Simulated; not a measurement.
Species: the californium ion Cf16+. Configuration: [Hg] 5f2 (the NIST ground configuration). Method: non-relativistic Kohn-Sham, TPSS, spin-polarised, spherical densities, point nucleus; open shells are filled with parallel spins first (spin-orbit coupling, left out, can overturn this in heavy ions); meta-GGA in the generalised Kohn-Sham scheme; relativity is left out, which matters for an element this heavy; computed with a radial shooting solver on a logarithmic mesh with Libxc functionals.

Unscreened Slater integrals over Kohn-Sham orbitals (hartree). They are taken over the spin-up orbitals.

integral      value
F0(6s,6s)   0.72520
F0(6s,5f)   0.82825
G3(6s,5f)   0.14534
F0(6s,5d)   0.85398
G2(6s,5d)  0.099145
F0(6s,5p)   0.86488
G1(6s,5p)  0.077624
F0(5f,5f)    1.0688
F2(5f,5f)   0.55868
F4(5f,5f)   0.37777
F6(5f,5f)   0.28282
F0(5f,5d)    1.1360
F2(5f,5d)   0.59056
F4(5f,5d)   0.39943
G1(5f,5d)   0.73346
G3(5f,5d)   0.46636
G5(5f,5d)   0.33818
F0(5f,5p)    1.1659
F2(5f,5p)   0.59896
G2(5f,5p)   0.55848
G4(5f,5p)   0.38736
F0(5d,5d)    1.2208
F2(5d,5d)   0.65217
F4(5d,5d)   0.44910
F0(5d,5p)    1.2591
F2(5d,5p)   0.67445
G1(5d,5p)   0.85664
G3(5d,5p)   0.54653
F0(5p,5p)    1.3024
F2(5p,5p)   0.70632

Derived for the open shells (J is the average intra-shell exchange parameter used in DFT+U). 5f: F4/F2 = 0.676, F6/F2 = 0.506, J = (286 F2 + 195 F4 + 250 F6)/6435 = 0.04727 hartree.

Run time: the calculation behind this took 0.22 s of wall time on one thread (processor not recorded).
